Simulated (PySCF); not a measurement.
PySCF job for C10H7N3, SMILES C1=CC2=CC=NC3=NC=CC(=C1)N23, PBE/def2-SVP. Coordinates come from a B3LYP-D3(BJ)/def2-SVP optimisation.

```python
import numpy as np
from pyscf import gto, scf, dft, lo
from pyscf.data import radii
from pyscf.prop.polarizability import rks as pol

mol = gto.M(
    atom='''
    C     0.00000000   -0.00000014    2.79794366
    C     0.00000000   -1.20394560    2.10651718
    C     0.00000000   -1.21722907    0.69889108
    C     0.00000000   -2.40380402   -0.07018157
    C     0.00000000   -2.30437949   -1.44633139
    N     0.00000000   -1.14968202   -2.11133159
    C     0.00000000    0.00000007   -1.43696136
    N     0.00000000    1.14968223   -2.11133148
    C     0.00000000    2.30437963   -1.44633114
    C     0.00000000    2.40380402   -0.07018133
    C     0.00000000    1.21722900    0.69889120
    C     0.00000000    1.20394540    2.10651731
    N     0.00000000   -0.00000000    0.00330431
    H     0.00000000   -0.00000020    3.89052136
    H     0.00000000   -2.16360721    2.62198219
    H     0.00000000   -3.36377924    0.44423012
    H     0.00000000   -3.21347351   -2.06003869
    H     0.00000000    3.21347372   -2.06003837
    H     0.00000000    3.36377920    0.44423046
    H     0.00000000    2.16360694    2.62198242
    ''',
    basis='def2-SVP',
    charge=0,
    spin=0,
    symmetry=True,
    max_memory=1600,
    verbose=4,
)
mf = dft.RKS(mol, xc='pbe').density_fit(auxbasis='def2-universal-jkfit')
mf.grids.level = 3
mf.conv_tol = 1e-10
mf.max_cycle = 100
mf.kernel()
mf.analyze()

# [left out here: the lines that compute and print the populations, bond orders and multipoles]
```

Output:

```
PySCF version 2.14.0

[INPUT] verbose = 4
[INPUT] num. atoms = 20
[INPUT] num. electrons = 88
[INPUT] charge = 0
[INPUT] spin (= nelec alpha-beta = 2S) = 0
[INPUT] symmetry True subgroup None
[INPUT] Mole.unit = angstrom
[INPUT] Symbol           X                Y                Z      unit          X                Y                Z       unit  Magmom
[INPUT]  1 C      0.000000000000  -0.000000140000   2.797943660000 AA    0.000000000000  -0.000000264562   5.287347229363 Bohr   0.0
[INPUT]  2 C      0.000000000000  -1.203945600000   2.106517180000 AA    0.000000000000  -2.275127452875   3.980740546891 Bohr   0.0
[INPUT]  3 C      0.000000000000  -1.217229070000   0.698891080000 AA    0.000000000000  -2.300229573159   1.320712732101 Bohr   0.0
[INPUT]  4 C      0.000000000000  -2.403804020000  -0.070181570000 AA    0.000000000000  -4.542531254929  -0.132623946292 Bohr   0.0
[INPUT]  5 C      0.000000000000  -2.304379490000  -1.446331390000 AA    0.000000000000  -4.354646123165  -2.733170212461 Bohr   0.0
[INPUT]  6 N      0.000000000000  -1.149682020000  -2.111331590000 AA    0.000000000000  -2.172584148137  -3.989838463242 Bohr   0.0
[INPUT]  7 C      0.000000000000   0.000000070000  -1.436961360000 AA    0.000000000000   0.000000132281  -2.715463421983 Bohr   0.0
[INPUT]  8 N      0.000000000000   1.149682230000  -2.111331480000 AA    0.000000000000   2.172584544979  -3.989838255373 Bohr   0.0
[INPUT]  9 C      0.000000000000   2.304379630000  -1.446331140000 AA    0.000000000000   4.354646387727  -2.733169740030 Bohr   0.0
[INPUT] 10 C      0.000000000000   2.403804020000  -0.070181330000 AA    0.000000000000   4.542531254929  -0.132623492758 Bohr   0.0
[INPUT] 11 C      0.000000000000   1.217229000000   0.698891200000 AA    0.000000000000   2.300229440878   1.320712958869 Bohr   0.0
[INPUT] 12 C      0.000000000000   1.203945400000   2.106517310000 AA    0.000000000000   2.275127074930   3.980740792556 Bohr   0.0
[INPUT] 13 N      0.000000000000   0.000000000000   0.003304310000 AA    0.000000000000   0.000000000000   0.006244240931 Bohr   0.0
[INPUT] 14 H      0.000000000000  -0.000000200000   3.890521360000 AA    0.000000000000  -0.000000377945   7.352019852170 Bohr   0.0
[INPUT] 15 H      0.000000000000  -2.163607210000   2.621982190000 AA    0.000000000000  -4.088625068034   4.954828242587 Bohr   0.0
[INPUT] 16 H      0.000000000000  -3.363779240000   0.444230120000 AA    0.000000000000  -6.356621507098   0.839473263083 Bohr   0.0
[INPUT] 17 H      0.000000000000  -3.213473510000  -2.060038690000 AA    0.000000000000  -6.072584842445  -3.892908930108 Bohr   0.0
[INPUT] 18 H      0.000000000000   3.213473720000  -2.060038370000 AA    0.000000000000   6.072585239287  -3.892908325395 Bohr   0.0
[INPUT] 19 H      0.000000000000   3.363779200000   0.444230460000 AA    0.000000000000   6.356621431509   0.839473905590 Bohr   0.0
[INPUT] 20 H      0.000000000000   2.163606940000   2.621982420000 AA    0.000000000000   4.088624557808   4.954828677224 Bohr   0.0

nuclear repulsion = 730.33879068031
point group symmetry = C2v
symmetry origin: [ 0.00000000e+00 -6.44224785e-10  2.14741558e-10]
symmetry axis x: [1. 0. 0.]
symmetry axis y: [ 0.00000000e+00  1.00000000e+00 -5.83878757e-08]
symmetry axis z: [0.00000000e+00 5.83878757e-08 1.00000000e+00]
num. orbitals of irrep A1 = 86
num. orbitals of irrep A2 = 26
num. orbitals of irrep B1 = 33
num. orbitals of irrep B2 = 72
number of shells = 99
number of NR pGTOs = 361
number of NR cGTOs = 217
basis = def2-SVP
ecp = {}


******** <class 'pyscf.df.df_jk.DFSymAdaptedRKS'> ********
method = DFSymAdaptedRKS
initial guess = minao
damping factor = 0
level_shift factor = 0
DIIS = <class 'pyscf.scf.diis.CDIIS'>
diis_start_cycle = 1
diis_space = 8
diis_damp = 0
SCF conv_tol = 1e-10
SCF conv_tol_grad = None
SCF max_cycles = 100
direct_scf = False
XC library pyscf.dft.libxc version 7.1.2
    S. Lehtola, C. Steigemann, M. J. T. Oliveira, and M. A. L. Marques,  SoftwareX 7, 1–5 (2018)
XC functionals = pbe
    J. P. Perdew, K. Burke, and M. Ernzerhof,  Phys. Rev. Lett. 77, 3865 (1996)
    J. P. Perdew, K. Burke, and M. Ernzerhof,  Phys. Rev. Lett. 78, 1396 (1997)
    J. P. Perdew, K. Burke, and M. Ernzerhof,  Phys. Rev. Lett. 77, 3865 (1996)
    J. P. Perdew, K. Burke, and M. Ernzerhof,  Phys. Rev. Lett. 78, 1396 (1997)
radial grids:
    Treutler-Ahlrichs [JCP 102, 346 (1995); DOI:10.1063/1.469408] (M4) radial grids

becke partition: Becke, JCP 88, 2547 (1988); DOI:10.1063/1.454033
pruning grids: <function nwchem_prune>
grids dens level: 3
symmetrized grids: True
atomic radii adjust function: <function treutler_atomic_radii_adjust>
small_rho_cutoff = 0
Freeze 0 electrons in irreps []
    88 free electrons in irreps A1 A2 B1 B2
Set gradient conv threshold to 1e-05
Initial guess from minao.
tot grids = 251544
init E= -550.504254657843
HOMO (A2) = -0.231082619071138  LUMO (B1) = -0.141956452518677  gap/eV = 2.42525
[...]
pop of  6 C 3pz           0.01488
pop of  6 C 3dxy          0.00288
pop of  6 C 3dyz          0.00332
pop of  6 C 3dz^2         0.00381
pop of  6 C 3dxz          0.00114
pop of  6 C 3dx2-y2       0.00223
pop of  7 N 1s            1.99986
pop of  7 N 2s            1.36034
pop of  7 N 3s            0.00986
pop of  7 N 2px           1.21885
pop of  7 N 2py           1.08061
pop of  7 N 2pz           1.58435
pop of  7 N 3px           0.00262
pop of  7 N 3py           0.00954
pop of  7 N 3pz           0.00685
pop of  7 N 3dxy          0.00031
pop of  7 N 3dyz          0.00308
pop of  7 N 3dz^2         0.00233
pop of  7 N 3dxz          0.00169
pop of  7 N 3dx2-y2       0.00130
pop of  8 C 1s            1.99982
pop of  8 C 2s            0.96028
pop of  8 C 3s            0.00666
pop of  8 C 2px           0.92141
pop of  8 C 2py           1.01492
pop of  8 C 2pz           1.03265
pop of  8 C 3px           0.00053
pop of  8 C 3py           0.00817
pop of  8 C 3pz           0.01271
pop of  8 C 3dxy          0.00117
pop of  8 C 3dyz          0.00194
pop of  8 C 3dz^2         0.00192
pop of  8 C 3dxz          0.00114
pop of  8 C 3dx2-y2       0.00166
pop of  9 C 1s            1.99982
pop of  9 C 2s            0.96560
pop of  9 C 3s            0.00542
pop of  9 C 2px           1.11260
pop of  9 C 2py           1.05458
pop of  9 C 2pz           1.04378
pop of  9 C 3px           0.00335
pop of  9 C 3py           0.00635
pop of  9 C 3pz           0.00715
pop of  9 C 3dxy          0.00034
pop of  9 C 3dyz          0.00100
pop of  9 C 3dz^2         0.00104
pop of  9 C 3dxz          0.00042
pop of  9 C 3dx2-y2       0.00112
pop of  10 C 1s           1.99981
pop of  10 C 2s           0.93487
pop of  10 C 3s           0.00664
pop of  10 C 2px          0.97134
pop of  10 C 2py          0.92627
pop of  10 C 2pz          1.02481
pop of  10 C 3px          0.00064
pop of  10 C 3py          0.00616
pop of  10 C 3pz          0.00543
pop of  10 C 3dxy         0.00115
pop of  10 C 3dyz         0.00164
pop of  10 C 3dz^2        0.00116
pop of  10 C 3dxz         0.00131
pop of  10 C 3dx2-y2      0.00138
pop of  11 C 1s           1.99982
pop of  11 C 2s           0.96047
pop of  11 C 3s           0.00545
pop of  11 C 2px          1.10047
pop of  11 C 2py          1.07778
pop of  11 C 2pz          1.01223
pop of  11 C 3px          0.00315
pop of  11 C 3py          0.00621
pop of  11 C 3pz          0.00690
pop of  11 C 3dxy         0.00042
pop of  11 C 3dyz         0.00077
pop of  11 C 3dz^2        0.00117
pop of  11 C 3dxz         0.00035
pop of  11 C 3dx2-y2      0.00120
pop of  12 N 1s           1.99986
pop of  12 N 2s           1.19664
pop of  12 N 3s           0.00407
pop of  12 N 2px          1.39414
pop of  12 N 2py          1.18163
pop of  12 N 2pz          1.20311
pop of  12 N 3px          0.00152
pop of  12 N 3py          0.00364
pop of  12 N 3pz          0.00255
pop of  12 N 3dxy         0.00060
pop of  12 N 3dyz         0.00112
pop of  12 N 3dz^2        0.00084
pop of  12 N 3dxz         0.00046
pop of  12 N 3dx2-y2      0.00119
pop of  13 H 1s           0.87221
pop of  13 H 2s           0.00850
pop of  13 H 2px          0.00020
pop of  13 H 2py          0.00006
pop of  13 H 2pz          0.00115
pop of  14 H 1s           0.87452
pop of  14 H 2s           0.00775
pop of  14 H 2px          0.00040
pop of  14 H 2py          0.00085
pop of  14 H 2pz          0.00034
pop of  15 H 1s           0.87443
pop of  15 H 2s           0.00798
pop of  15 H 2px          0.00043
pop of  15 H 2py          0.00095
pop of  15 H 2pz          0.00027
pop of  16 H 1s           0.87790
pop of  16 H 2s           0.00901
pop of  16 H 2px          0.00014
pop of  16 H 2py          0.00077
pop of  16 H 2pz          0.00071
pop of  17 H 1s           0.87790
pop of  17 H 2s           0.00901
pop of  17 H 2px          0.00014
pop of  17 H 2py          0.00077
pop of  17 H 2pz          0.00071
pop of  18 H 1s           0.87443
pop of  18 H 2s           0.00798
pop of  18 H 2px          0.00043
pop of  18 H 2py          0.00095
pop of  18 H 2pz          0.00027
pop of  19 H 1s           0.87452
pop of  19 H 2s           0.00775
pop of  19 H 2px          0.00040
pop of  19 H 2py          0.00085
pop of  19 H 2pz          0.00034
 [note: PySCF takes these on meta-Lowdin orbitals]
 ** Mulliken atomic charges  **
charge of    0C =     -0.06296
charge of    1C =     -0.17638
charge of    2C =      0.11737
charge of    3C =     -0.20257
charge of    4C =      0.03501
charge of    5N =     -0.28158
charge of    6C =      0.26564
charge of    7N =     -0.28158
charge of    8C =      0.03501
charge of    9C =     -0.20257
charge of   10C =      0.11737
charge of   11C =     -0.17638
charge of   12N =      0.00864
charge of   13H =      0.11789
charge of   14H =      0.11614
charge of   15H =      0.11594
charge of   16H =      0.11147
charge of   17H =      0.11147
charge of   18H =      0.11594
charge of   19H =      0.11614
Dipole moment(X, Y, Z, Debye):  0.00000, -0.00000,  4.38072
Mulliken charges [ 0.1015 -0.0588  0.158  -0.0742  0.0726 -0.0774  0.0473 -0.0774  0.0726
 -0.0742  0.158  -0.0588 -0.1787  0.0038 -0.0099 -0.009   0.0118  0.0118
 -0.009  -0.0099] spin [0. 0. 0. 0. 0. 0. 0. 0. 0. 0. 0. 0. 0. 0. 0. 0. 0. 0. 0. 0.]
lowdin charges [ 0.013  -0.0848  0.0562 -0.1098  0.0385 -0.1115  0.0609 -0.1115  0.0385
 -0.1098  0.0562 -0.0848  0.1019  0.0402  0.0375  0.0369  0.0289  0.0289
  0.0369  0.0375] spin [0. 0. 0. 0. 0. 0. 0. 0. 0. 0. 0. 0. 0. 0. 0. 0. 0. 0. 0. 0.]
meta_lowdin charges [-0.063  -0.1764  0.1174 -0.2026  0.035  -0.2816  0.2656 -0.2816  0.035
 -0.2026  0.1174 -0.1764  0.0086  0.1179  0.1161  0.1159  0.1115  0.1115
  0.1159  0.1161] spin [0. 0. 0. 0. 0. 0. 0. 0. 0. 0. 0. 0. 0. 0. 0. 0. 0. 0. 0. 0.]
IAO charges [-0.1015 -0.2135  0.1221 -0.245   0.0132 -0.3025  0.3013 -0.3025  0.0132
 -0.245   0.1221 -0.2135 -0.018   0.1565  0.1535  0.1535  0.1497  0.1497
  0.1535  0.1535] spin [0. 0. 0. 0. 0. 0. 0. 0. 0. 0. 0. 0. 0. 0. 0. 0. 0. 0. 0. 0.]
bond order C1-C2: Mayer 1.370, Wiberg (Lowdin) 1.461
bond order C2-C3: Mayer 1.315, Wiberg (Lowdin) 1.347
bond order C2-C4: Mayer -0.005, Wiberg (Lowdin) 0.101
bond order C3-C4: Mayer 1.268, Wiberg (Lowdin) 1.305
bond order C4-C5: Mayer 1.410, Wiberg (Lowdin) 1.509
bond order C4-N6: Mayer 0.029, Wiberg (Lowdin) 0.105
bond order C5-N6: Mayer 1.472, Wiberg (Lowdin) 1.554
bond order C5-C7: Mayer 0.035, Wiberg (Lowdin) 0.106
bond order N6-C7: Mayer 1.486, Wiberg (Lowdin) 1.542
bond order N6-N8: Mayer -0.003, Wiberg (Lowdin) 0.120
bond order C7-N8: Mayer 1.486, Wiberg (Lowdin) 1.542
bond order C7-C9: Mayer 0.035, Wiberg (Lowdin) 0.106
bond order N8-C9: Mayer 1.472, Wiberg (Lowdin) 1.554
bond order N8-C10: Mayer 0.029, Wiberg (Lowdin) 0.105
bond order C9-C10: Mayer 1.410, Wiberg (Lowdin) 1.509
bond order C10-C11: Mayer 1.268, Wiberg (Lowdin) 1.305
bond order C1-C12: Mayer 1.370, Wiberg (Lowdin) 1.461
bond order C10-C12: Mayer -0.005, Wiberg (Lowdin) 0.101
bond order C11-C12: Mayer 1.315, Wiberg (Lowdin) 1.347
bond order C3-N13: Mayer 1.127, Wiberg (Lowdin) 1.211
bond order C7-N13: Mayer 1.009, Wiberg (Lowdin) 1.126
bond order C11-N13: Mayer 1.127, Wiberg (Lowdin) 1.211
bond order C1-H14: Mayer 0.964, Wiberg (Lowdin) 0.923
bond order C2-H15: Mayer 0.966, Wiberg (Lowdin) 0.925
bond order C4-H16: Mayer 0.960, Wiberg (Lowdin) 0.924
bond order C5-H17: Mayer 0.960, Wiberg (Lowdin) 0.927
bond order C9-H18: Mayer 0.960, Wiberg (Lowdin) 0.927
bond order C10-H19: Mayer 0.960, Wiberg (Lowdin) 0.924
bond order C12-H20: Mayer 0.966, Wiberg (Lowdin) 0.925
dipole / D [ 0.     -0.      4.3807] traceless quadrupole (Buckingham) / D A [[-6.0603  0.      0.    ]
 [ 0.     15.4034  0.    ]
 [ 0.      0.     -9.3431]]
ESP charges [ 0.0745 -0.5018  0.6846 -0.7876  0.496  -0.7748  1.1278 -0.7748  0.496
 -0.7876  0.6846 -0.5018 -0.5449  0.1311  0.1983  0.237   0.0541  0.0541
  0.237   0.1983]
Isotropic polarizability 133.075703363
Polarizability anisotropy 123.226517216
```

The calculation finished and met its thresholds.
